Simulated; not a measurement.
The gradient vanishes at this geometry of BFH (point group Cs).

```xyz
3

B     -0.0736     0.4040     0.0268
F      1.1216    -0.1071     0.0035
H     -1.0480    -0.2970    -0.0303
```
Charge 0, spin multiplicity 2.

Q: A frequency calculation with CAM-B3LYP/def2-TZVP, unrestricted follows. What does it show?

A: Minimum. Harmonic wavenumbers (cm⁻¹): 1004, 1350, 2553. At this point <S²> = 0.75.
